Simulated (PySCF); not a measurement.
**How methods differ on the ionisation energy of Rn(45+)**

Rn(45+) [Kr] 4d5 (6S) → Rn(46+) [Kr] 4d4 (5D), as a difference of total energies. Computed with PySCF 2.14 in an even-tempered Gaussian basis (17 s from 5.2 bohr⁻², ratio 2.5; 12 p from 6.7 bohr⁻², ratio 2.5; 9 d from 6.7 bohr⁻², ratio 2.5; 4 f from 31 bohr⁻², ratio 2.7; 3 g from 46 bohr⁻², ratio 2.7), with the non-relativistic Hamiltonian (point nucleus). Correlated levels: outer shells: [Ar] 3d10 frozen; virtual orbitals above 40 to 60 times the deepest correlated orbital energy dropped. The calculations carry no spin-orbit coupling.

```csv
method,ionisation energy (eV)
UHF,2378.5
LDA,2378.1
PBE,2378.1
PBE0,2378.7
r2SCAN,2379.2
M06,2379.0
TPSSh,2378.0
MP2 (outer shells),2378.1
SCS-MP2 (outer shells),2377.9
```

Spin-orbit coupling is strong in these open shells (close to jj coupling). The scalar numbers leave it out and a first-order estimate fails, so it can dominate the gap to the real levels.

The gap to the reference is mostly relativistic.

For comparison: 2357 ± 4 eV (theoretical estimate listed by NIST; NIST Atomic Spectra Database, ionization energies).
